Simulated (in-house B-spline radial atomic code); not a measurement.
## Pu IX (Pu8+): [Xe] 4f14 5d9 5f3 5g1 6s2 6p3 (an excited or competing configuration)

Method: Dirac-Hartree-Fock, average of configuration, Fermi nucleus of rms radius 5.8948 fm. Calculated with a B-spline radial code for spherical atoms.

Z_r = [3n² - l(l+1)]/(2<r>); Z_e = n√(-2ε); the last column is Slater's effective charge. Values are occupation-weighted means over j. An effective charge above Z reflects the relativistic contraction of the inner shells.

```csv
shell,electrons,ε (eV),<r> (bohr),Z_r,Z_e,Slater
1s,2,-122820,0.01323,113.41,95.01,93.70
2s,2,-23424,0.05468,109.74,82.99,89.85
2p,6,-19740,0.05117,97.71,76.18,89.85
3s,2,-6136.4,0.1423,94.84,63.71,82.75
3p,6,-5088.5,0.1462,85.52,58.02,82.75
3d,10,-4037.1,0.1348,77.91,51.68,72.85
4s,2,-1723.6,0.3088,77.72,45.02,66.25
4p,6,-1371.1,0.3306,69.57,40.15,66.25
4d,10,-974.35,0.3453,60.82,33.85,54.85
4f,14,-580.47,0.3397,52.98,26.13,43.45
5s,2,-495.33,0.6401,58.59,30.17,36.35
5p,6,-379.22,0.7122,51.25,26.40,36.35
5d,9,-242.44,0.8226,41.94,21.11,23.20
6s,2,-163.97,1.308,41.30,20.83,14.75
6p,3,-129.92,1.492,35.51,18.54,14.75
5f,3,-122.25,1.068,29.49,14.99,16.30
5g,1,-46.951,2.603,10.56,9.29,-
```

The least bound orbital is 5g7/2 at -46.92 eV, and it is also the most diffuse (<r> = 2.606 bohr). The part-filled 5d shell lies below the filled 6s shell in orbital energy.

Spin-orbit splittings of the orbital energies (j = l + 1/2 above j = l - 1/2 when positive): 2p 4266 eV, 3p 998.4 eV, 3d 198.6 eV, 4p 266.6 eV, 4d 49.04 eV, 4f 12.85 eV, 5p 65.58 eV, 5d 10.18 eV, 6p 15.39 eV, 5f 1.379 eV, 5g -0.04673 eV.

For the 1s electron the small component carries 13.4 % of the norm, the zero-frequency Breit interaction raises the level by 551 eV, self-energy by 382.3 eV, and vacuum polarisation lowers it by 98.31 eV.

Cost: the run behind this took 1.3 s of wall time on one thread (processor not recorded).
